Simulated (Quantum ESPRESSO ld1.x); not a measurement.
Input (ld1.x (Quantum ESPRESSO 7.5)):

```
 &input
    atom='Bk',
    iswitch=1,
    rel=1,
    lsd=1,
    dft='PW',
    config='[Rn] 5f5.5 5f2.5',
    verbosity='high',
    prefix='ld1',
    max_out_wfc=37,
    file_charge='ld1.rho',
 /
```

Command: `OMP_NUM_THREADS=1 ld1.x < ld1.in > ld1.out`

It prints:

```
     Program LD1 v.7.5 starts

     --------------------------- All-electron run ----------------------------

     scalar relativistic calculation

     atomic number is 97.00
     dft =PW   lsd =1 sic =0 latt =0  beta=0.20 tr2=1.0E-14
     Exchange-correlation= PW
                           (   1   4   0   0   0   0   0)
     mesh =2149 r(mesh) = 100.41273 a.u. xmin = -8.00 dx = 0.00800
     1 Ry =  13.60569312 eV, c = 137.03599908

     n l     nl                  e(Ry)          e(Ha)          e(eV)
     1 0     1S 1( 1.00)   -9724.210315904   -4862.105157952-132304.6214216
     2 0     2S 1( 1.00)   -1857.727586181    -928.863793090 -25275.6714437
     2 1     2P 1( 3.00)   -1511.431157613    -755.715578806 -20564.0685070
     3 0     3S 1( 1.00)    -478.480073019    -239.240036510  -6510.0530390
     3 1     3P 1( 3.00)    -383.662741816    -191.831370908  -5219.9975279
     4 0     4S 1( 1.00)    -127.134859222     -63.567429611  -1729.7578798
     4 1     4P 1( 3.00)     -96.260667142     -48.130333571  -1309.6930970
     3 2     3D 1( 5.00)    -308.517285391    -154.258642695  -4197.5915082
     5 0     5S 1( 1.00)     -30.580543568     -15.290271784   -416.0694913
     5 1     5P 1( 3.00)     -20.766479023     -10.383239511   -282.5423408
     4 2     4D 1( 5.00)     -67.692872140     -33.846436070   -921.0084449
     6 0     6S 1( 1.00)      -6.137472606      -3.068736303    -83.5045688
     5 2     5D 1( 5.00)     -11.139920413      -5.569960206   -151.5663386
     4 3     4F 1( 7.00)     -38.237118666     -19.118559333   -520.2425025
     6 1     6P 1( 3.00)      -3.775055960      -1.887527980    -51.3622529
     5 3     5F 1( 5.50)      -2.410750016      -1.205375008    -32.7999249
     5 3     5F 2( 2.50)      -2.289536224      -1.144768112    -31.1507273
     1 0     1S 2( 1.00)   -9724.210402493   -4862.105201247-132304.6225997
     2 0     2S 2( 1.00)   -1857.725928538    -928.862964269 -25275.6488903
     2 1     2P 2( 3.00)   -1511.429581818    -755.714790909 -20564.0470672
     3 0     3S 2( 1.00)    -478.452628374    -239.226314187  -6509.6796355
     3 1     3P 2( 3.00)    -383.634081044    -191.817040522  -5219.6075782
     4 0     4S 2( 1.00)    -127.114493154     -63.557246577  -1729.4807853
     4 1     4P 2( 3.00)     -96.241781159     -48.120890579  -1309.4361401
     3 2     3D 2( 5.00)    -308.493978122    -154.246989061  -4197.2743966
     5 0     5S 2( 1.00)     -30.492384182     -15.246192091   -414.8700218
     5 1     5P 2( 3.00)     -20.657084032     -10.328542016   -281.0539462
     4 2     4D 2( 5.00)     -67.672071422     -33.836035711   -920.7254368
     6 0     6S 2( 1.00)      -6.025244850      -3.012622425    -81.9776324
     5 2     5D 2( 5.00)     -11.014007001      -5.507003501   -149.8531993
     4 3     4F 2( 7.00)     -38.208145440     -19.104072720   -519.8483017
     6 1     6P 2( 3.00)      -3.692877925      -1.846438963    -50.2441638

     final scf error:  7.3E-15 reached in  29 iterations

     Etot =  -64120.468858 Ry,  -32060.234429 Ha, -872403.422185 eV
     Total magnetization:    3.00 Bohr mag.

     Ekin =   77426.072567 Ry,   38713.036283 Ha, 1053435.383061 eV
     Encl = -164020.398233 Ry,  -82010.199117 Ha,-2231611.204270 eV
     Eh   =   23481.560555 Ry,   11740.780277 Ha,  319482.906959 eV
     Exc  =   -1007.703747 Ry,    -503.851873 Ha,  -13710.507936 eV

     normalization and overlap integrals

     s(1S/1S) =  1.000000  <r> =   0.0126  <r2> =    0.0002  r(max) =   0.0074
     s(1S/2S) = -0.062066
     s(1S/3S) = -0.027000
     s(1S/4S) = -0.013826
     s(1S/5S) = -0.007130
     s(1S/6S) = -0.003226
     s(2S/2S) =  1.000000  <r> =   0.0528  <r2> =    0.0033  r(max) =   0.0442
     s(2S/3S) = -0.017988
     s(2S/4S) = -0.008749
     s(2S/5S) = -0.004455
     s(2S/6S) = -0.002010
     s(2P/2P) =  1.000000  <r> =   0.0500  <r2> =    0.0031  r(max) =   0.0386
     s(2P/3P) = -0.013296
     s(2P/4P) = -0.006180
     s(2P/5P) = -0.003021
     s(2P/6P) = -0.001214
     s(3S/3S) =  1.000000  <r> =   0.1364  <r2> =    0.0213  r(max) =   0.1261
     s(3S/4S) = -0.006540
     s(3S/5S) = -0.003193
     s(3S/6S) = -0.001427
     s(3P/3P) =  1.000000  <r> =   0.1420  <r2> =    0.0234  r(max) =   0.1302
     s(3P/4P) = -0.005297
     s(3P/5P) = -0.002482
     s(3P/6P) = -0.000989
     s(4S/4S) =  1.000000  <r> =   0.2937  <r2> =    0.0973  r(max) =   0.2806
     s(4S/5S) = -0.002366
     s(4S/6S) = -0.001028
     s(4P/4P) =  1.000000  <r> =   0.3190  <r2> =    0.1155  r(max) =   0.3016
     s(4P/5P) = -0.001886
     s(4P/6P) = -0.000732
     s(3D/3D) =  1.000000  <r> =   0.1295  <r2> =    0.0196  r(max) =   0.1066
     s(3D/4D) = -0.003893
     s(3D/5D) = -0.001628
     s(5S/5S) =  1.000000  <r> =   0.6003  <r2> =    0.4028  r(max) =   0.5719
     s(5S/6S) = -0.000702
     s(5P/5P) =  1.000000  <r> =   0.6794  <r2> =    0.5180  r(max) =   0.6397
     s(5P/6P) = -0.000492
     s(4D/4D) =  1.000000  <r> =   0.3300  <r2> =    0.1252  r(max) =   0.3040
     s(4D/5D) = -0.001389
     s(6S/6S) =  1.000000  <r> =   1.3085  <r2> =    1.9109  r(max) =   1.2036
     s(5D/5D) =  1.000000  <r> =   0.7880  <r2> =    0.7050  r(max) =   0.7155
     s(4F/4F) =  1.000000  <r> =   0.3215  <r2> =    0.1204  r(max) =   0.2611
     s(4F/5F) = -0.000732
     s(6P/6P) =  1.000000  <r> =   1.6178  <r2> =    2.9341  r(max) =   1.4467
     s(5F/5F) =  1.000000  <r> =   1.1544  <r2> =    1.6077  r(max) =   0.8881
     s(5F/5F) =  1.000000  <r> =   1.1676  <r2> =    1.6532  r(max) =   0.8881
     s(5F/4F) = -0.000728
     s(1S/1S) =  1.000000  <r> =   0.0126  <r2> =    0.0002  r(max) =   0.0074
     s(1S/2S) = -0.062066
     s(1S/3S) = -0.027001
     s(1S/4S) = -0.013825
     s(1S/5S) = -0.007140
     s(1S/6S) = -0.003207
     s(2S/2S) =  1.000000  <r> =   0.0528  <r2> =    0.0033  r(max) =   0.0442
     s(2S/3S) = -0.017989
     s(2S/4S) = -0.008748
     s(2S/5S) = -0.004462
     s(2S/6S) = -0.001998
     s(2P/2P) =  1.000000  <r> =   0.0500  <r2> =    0.0031  r(max) =   0.0386
     s(2P/3P) = -0.013296
     s(2P/4P) = -0.006179
     s(2P/5P) = -0.003026
     s(2P/6P) = -0.001199
     s(3S/3S) =  1.000000  <r> =   0.1364  <r2> =    0.0213  r(max) =   0.1261
     s(3S/4S) = -0.006539
     s(3S/5S) = -0.003197
     s(3S/6S) = -0.001418
     s(3P/3P) =  1.000000  <r> =   0.1420  <r2> =    0.0234  r(max) =   0.1302
     s(3P/4P) = -0.005297
     s(3P/5P) = -0.002487
     s(3P/6P) = -0.000977
     s(4S/4S) =  1.000000  <r> =   0.2937  <r2> =    0.0973  r(max) =   0.2806
     s(4S/5S) = -0.002370
     s(4S/6S) = -0.001021
     s(4P/4P) =  1.000000  <r> =   0.3190  <r2> =    0.1155  r(max) =   0.3016
     s(4P/5P) = -0.001890
     s(4P/6P) = -0.000723
     s(3D/3D) =  1.000000  <r> =   0.1295  <r2> =    0.0196  r(max) =   0.1066
     s(3D/4D) = -0.003893
     s(3D/5D) = -0.001631
     s(5S/5S) =  1.000000  <r> =   0.5998  <r2> =    0.4021  r(max) =   0.5719
     s(5S/6S) = -0.000699
     s(5P/5P) =  1.000000  <r> =   0.6786  <r2> =    0.5169  r(max) =   0.6397
     s(5P/6P) = -0.000487
     s(4D/4D) =  1.000000  <r> =   0.3300  <r2> =    0.1252  r(max) =   0.3040
     s(4D/5D) = -0.001391
     s(6S/6S) =  1.000000  <r> =   1.3139  <r2> =    1.9273  r(max) =   1.2036
     s(5D/5D) =  1.000000  <r> =   0.7873  <r2> =    0.7039  r(max) =   0.7155
     s(4F/4F) =  1.000000  <r> =   0.3215  <r2> =    0.1203  r(max) =   0.2611
     s(6P/6P) =  1.000000  <r> =   1.6304  <r2> =    2.9811  r(max) =   1.4583

     ------------------------ End of All-electron run ------------------------
```

Run on one thread of a shared host, so times are rough (Intel(R) Xeon(R) Processor @ 2.60GHz): 0.92 s of CPU time, 0.93 s wall, 29 iterations on 2149 mesh points.
